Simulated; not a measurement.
Geometry (Å), basis def2-TZVP:
```xyz
2

Zr     0.00000     0.00000    -0.04556
H      0.00000     0.00000     1.82242
```

Output of a run of the program:

```
Functional definition: PBE0
integrals: 0.01 GiB planned
432 factors; integrals over basis functions are off by at most 1.7e-4 eV
mean field: 0.13 GiB planned
mean field evaluation 1: about -1290.3749 eV, gradient 1.4e1 eV
mean field evaluation 2: about -1290.5695 eV, gradient 1.3e1 eV
mean field evaluation 4: about -1291.7488 eV, gradient 7.0e-1 eV
mean field evaluation 8: about -1291.7575 eV, gradient 1.3e-2 eV
mean field evaluation 16: about -1291.7575 eV, gradient 9.1e-5 eV
mean field evaluation 32: about -1292.2364 eV, gradient 2.3e-5 eV
mean field -1292.23637044 eV, -47.4888107044 hartree, gradient 8.2e-6 eV, S^2 3.756123; 9 other end points of the search recorded, 0 dependent functions left out
the calculation of the forces begins
reference -1292.23640033 eV, -47.4888118027 hartree; 8, 5 occupied and 38, 41 virtual orbitals, 432 factors
relax step   1: F+E_penalty+E_count = -1292.23637044 eV  Δ(F+E_penalty+E_count) = +0.000e0 eV  max|allowed force component| = 8.649e-2 eV/Å  Δτ_max = 0.0000 Å  (211 SCF iters, accepted)
these checks for a lower state are left out or cut short: starts, cluster_reference, orbital_swaps, neighbouring_geometries, increment
integrals: 0.01 GiB planned
432 factors; integrals over basis functions are off by at most 1.7e-4 eV
mean field: 0.13 GiB planned
mean field evaluation 64: about -1292.2361 eV, gradient 1.5e-2 eV
mean field -1292.23606593 eV, -47.4887995140 hartree, gradient 2.1e-6 eV, S^2 3.756000; 0 other end points of the search recorded, 0 dependent functions left out
the calculation of the forces begins
reference -1292.23609580 eV, -47.4888006116 hartree; 8, 5 occupied and 38, 41 virtual orbitals, 432 factors
relax step   2: F+E_penalty+E_count = -1292.23606593 eV  Δ(F+E_penalty+E_count) = +3.045e-4 eV  max|allowed force component| = 1.175e-1 eV/Å  Δτ_max = 0.0107 Å  (56 SCF iters, rejected (line search))
these checks for a lower state are left out or cut short: starts, cluster_reference, orbital_swaps, neighbouring_geometries, increment
integrals: 0.01 GiB planned
432 factors; integrals over basis functions are off by at most 1.7e-4 eV
mean field: 0.13 GiB planned
mean field -1292.23677365 eV, -47.4888255220 hartree, gradient 3.0e-6 eV, S^2 3.756067; 0 other end points of the search recorded, 0 dependent functions left out
the calculation of the forces begins
reference -1292.23680352 eV, -47.4888266199 hartree; 8, 5 occupied and 38, 41 virtual orbitals, 432 factors
relax step   3: F+E_penalty+E_count = -1292.23677365 eV  Δ(F+E_penalty+E_count) = -4.032e-4 eV  max|allowed force component| = 3.087e-3 eV/Å  Δτ_max = 0.0048 Å  (64 SCF iters, accepted)
these checks for a lower state are left out or cut short: starts, cluster_reference, orbital_swaps, neighbouring_geometries, increment
integrals: 0.01 GiB planned
432 factors; integrals over basis functions are off by at most 1.7e-4 eV
mean field: 0.13 GiB planned
mean field -1292.23677415 eV, -47.4888255405 hartree, gradient 6.2e-6 eV, S^2 3.756069; 0 other end points of the search recorded, 0 dependent functions left out
the calculation of the forces begins
reference -1292.23680403 eV, -47.4888266384 hartree; 8, 5 occupied and 38, 41 virtual orbitals, 432 factors
relax step   4: F+E_penalty+E_count = -1292.23677415 eV  Δ(F+E_penalty+E_count) = -5.029e-7 eV  max|allowed force component| = 2.484e-5 eV/Å  Δτ_max = 0.0002 Å  (34 SCF iters, accepted)
integrals: 0.01 GiB planned
432 factors; integrals over basis functions are off by at most 1.7e-4 eV
mean field: 0.13 GiB planned
mean field evaluation 96: about -1291.7577 eV, gradient 3.0e-1 eV
mean field evaluation 128: about -1292.1760 eV, gradient 4.6e-1 eV
mean field -1292.23677415 eV, -47.4888255405 hartree, gradient 6.2e-6 eV, S^2 3.756069; 7 other end points of the search recorded, 0 dependent functions left out
the calculation of the forces begins
reference -1292.23680403 eV, -47.4888266384 hartree; 8, 5 occupied and 38, 41 virtual orbitals, 432 factors
Total energy: -1292.23680403 eV, -47.4888266384 hartree
Atom 0 at    -0.000000    -0.000000    -0.040917 Å, force    -0.000001    -0.000000    -0.000025 eV/Å
Atom 1 at     0.000000     0.000000     1.817781 Å, force     0.000001     0.000000     0.000025 eV/Å
Dipole moment:    -0.000000     0.000002    -0.562141 e Å
```

Write an input that produces this run.

This is not unique; one that fits is 
Input:
```yaml
crystal:
  periodic: [false, false, false]
  atoms:
    - {symbol: Zr, position_ang: [-0.00000000, -0.00000000, -0.04556062]}
    - {symbol: H, position_ang: [0.00000000, 0.00000000, 1.82242497]}
basis:
  gaussian:
    orbitals: def2-TZVP
hamiltonian:
  xc: {name: PBE0}
magnetization: {spin_polarized: true, initial_magnetization: 3}
relax: {f_tol: 0.003, max_steps: 100}
```
